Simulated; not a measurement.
Reactions of `CC(C)OB(N)F`.

Calculated with an electronic-structure code (gas phase, PBE0-D4/def2-TZVP geometries, no zero-point term in ΔE). CCSD(T)/CBS is the MP2 limit (def2-TZVPP, def2-QZVPP) plus CCSD(T) − MP2 in def2-TZVPP, frozen cores. This one scheme is used for every species, atoms too. Double bonds are as drawn, so ΔE can hold a change between cis and trans. DFT in def2-TZVPP. Open shells (•) are unrestricted, without spin–orbit coupling. Spin–orbit coupling would lower the free atoms: a little for B, C, F, O. Bonds to Br, Ge are less sure, by a few kJ/mol each and by 10 to 20 or more in all where they break to atoms, as the def2 sets lack core-valence functions. Scalar relativity is left out up to krypton. Each species was taken in one conformer, which may not be the lowest.

```json
{"reaction": "`CC(C)OB(N)F` + `B/C=C/[SiH3]` → `NB(F)/C=C/[SiH3]` + `BOC(C)C`", "CCSD/CBS(def2) (kJ/mol)": "-25", "r2SCAN-D4 (kJ/mol)": "-28", "CCSD(T)/CBS(def2) (kJ/mol)": "-27"}
{"reaction": "`CC(C)OB(N)F` + H₂S → `CC(C)OB(F)S` + NH₃", "CCSD/CBS(def2) (kJ/mol)": "42", "r2SCAN-D4 (kJ/mol)": "37", "CCSD(T)/CBS(def2) (kJ/mol)": "39"}
{"reaction": "`CC(C)OB(N)F` → `N[B]F`• + `CC(C)[O]`•", "CCSD/CBS(def2) (kJ/mol)": "588", "r2SCAN-D4 (kJ/mol)": "551", "CCSD(T)/CBS(def2) (kJ/mol)": "597"}
{"reaction": "`CC(C)OB(N)F` + NH₃ → `CC(C)OB(N)N` + H–F", "CCSD/CBS(def2) (kJ/mol)": "64", "r2SCAN-D4 (kJ/mol)": "71", "CCSD(T)/CBS(def2) (kJ/mol)": "62"}
{"reaction": "`CC(C)OB(N)F` → `NB(O)F` + `C=CC`", "CCSD/CBS(def2) (kJ/mol)": "75", "r2SCAN-D4 (kJ/mol)": "85", "CCSD(T)/CBS(def2) (kJ/mol)": "76"}
{"reaction": "`CC(C)OB(N)F` + HBr → `CC(C)Br` + `NB(O)F`", "CCSD/CBS(def2) (kJ/mol)": "-23", "r2SCAN-D4 (kJ/mol)": "-20", "CCSD(T)/CBS(def2) (kJ/mol)": "-25"}
{"reaction": "`CC(C)OB(N)F` → `NBF` + `CC(C)=O`", "CCSD/CBS(def2) (kJ/mol)": "189", "r2SCAN-D4 (kJ/mol)": "186", "CCSD(T)/CBS(def2) (kJ/mol)": "188"}
{"reaction": "`CC(C)OB(N)F` + `B[SiH2]C` → `C[SiH2]B(N)F` + `BOC(C)C`", "CCSD/CBS(def2) (kJ/mol)": "-30", "r2SCAN-D4 (kJ/mol)": "-35", "CCSD(T)/CBS(def2) (kJ/mol)": "-35"}
{"reaction": "`CC(C)OB(N)F` → B• + 3 C• + F• + 9 H• + N• + O•", "CCSD/CBS(def2) (kJ/mol)": "6533", "r2SCAN-D4 (kJ/mol)": "6645", "CCSD(T)/CBS(def2) (kJ/mol)": "6621"}
{"reaction": "`CC(C)OB(N)F` + `C=C[CH2][GeH3]` → `NB(F)[CH2][GeH3]` + `C=COC(C)C`", "CCSD/CBS(def2) (kJ/mol)": "125", "r2SCAN-D4 (kJ/mol)": "113", "CCSD(T)/CBS(def2) (kJ/mol)": "121"}
```

Largest T1 diagnostic: 0.017, for `CC(C)[O]`•.

Wall-clock times of runs on species here (2 to 18 atoms): PBE0-D4/def2-TZVPP single point (22 runs), 0.15 to 10 s each on 2 to 4 threads, plus one NVIDIA H100 GPU for 4 of the runs; CCSD(T)/def2-QZVPP single point (5 runs), 0.75 s to 2.8 min each on 2 threads; PBE0-D4/def2-TZVP relaxation (22 runs), 0.6 to 79 s each on 2 to 4 threads, plus one NVIDIA H100 GPU for 4 of the runs; PBE0-D4/def2-TZVP vibrational analysis (19 runs), 1.2 s to 3.2 min each on 2 to 4 threads, plus one NVIDIA H100 GPU for 2 of the runs. They ran on various AMD EPYC, Arm Neoverse and Intel Xeon processors (where recorded). Some hosts and some GPUs were shared with other jobs. The program was a development build.
